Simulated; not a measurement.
Dibenziodolium mesylate (C13H11IO3S) was relaxed with PBE-D4 (def2-SVP) in these states: charge -1 doublet, neutral singlet. The geometries follow in no particular order.

In the def2 sets I takes a core potential; there is no spin–orbit coupling.

A:

```xyz
29

C     4.817   -1.509    2.779
S     3.306   -1.208    1.797
O     2.190   -1.725    2.657
O     3.319    0.315    1.667
O     3.513   -1.929    0.508
H     4.908   -2.601    2.935
H     5.685   -1.125    2.210
H     4.720   -0.984    3.747
C    -1.586   -2.749    0.646
C    -2.685   -2.330   -0.132
C    -2.701   -1.064   -0.734
C    -1.601   -0.181   -0.567
C    -0.542   -0.648    0.215
C    -0.482   -1.892    0.828
I     1.313    1.241    0.190
C    -0.353    1.971   -0.968
C    -0.265    3.255   -1.531
C    -1.318    3.779   -2.294
C    -2.474    3.006   -2.496
C    -2.564    1.727   -1.936
C    -1.515    1.174   -1.162
H    -1.593   -3.750    1.111
H    -3.544   -3.005   -0.272
H    -3.575   -0.771   -1.339
H     0.402   -2.169    1.434
H     0.649    3.848   -1.366
H    -1.236    4.787   -2.731
H    -3.311    3.402   -3.094
H    -3.476    1.134   -2.102
```

B:

Cartesian coordinates in Å:
```
C 2.532 -4.459 1.656
S 2.328 -2.739 1.146
O 3.435 -2.432 0.201
O 0.952 -2.801 0.374
O 2.200 -1.912 2.373
H 3.498 -4.524 2.191
H 1.694 -4.728 2.324
H 2.543 -5.092 0.750
C 2.029 0.517 -2.334
C 1.382 1.725 -2.644
C 0.216 2.103 -1.969
C -0.337 1.275 -0.966
C 0.348 0.068 -0.706
C 1.511 -0.342 -1.348
I -0.595 -1.085 0.833
C -1.915 0.621 0.790
C -3.033 0.787 1.611
C -3.810 1.948 1.465
C -3.459 2.915 0.506
C -2.336 2.736 -0.310
C -1.539 1.577 -0.180
H 2.953 0.228 -2.855
H 1.798 2.386 -3.419
H -0.277 3.055 -2.213
H 2.027 -1.278 -1.082
H -3.308 0.030 2.362
H -4.693 2.098 2.103
H -4.071 3.823 0.395
H -2.074 3.502 -1.054
```

Problem. Judge from the bond lengths which geometry belongs to which state (an estimate).

Solution. A is the charge -1 doublet (C13–I15 2.647 Å, O4–I15 2.657 Å, S2–O4 1.529 Å); B is the neutral singlet (C13–I15 2.141 Å, O4–I15 2.356 Å, S2–O4 1.579 Å).

Cost: of two timed runs behind this (PBE-D4/def2-SVP relaxation; inputs of 29 atoms), the shorter took 1.7 min of wall time and the longer 2.2 min, on one NVIDIA H100 GPU, with 2 threads of AMD EPYC 7R13. Launch command: `dft run in.yaml --threads 2 --pin off --events-out ev --progress --plain --max-ram 20480MiB --backend cuda --devices 0, --max-vram 18GiB`. The hosts and some GPUs were shared, so the times are rough. The program was a development build.
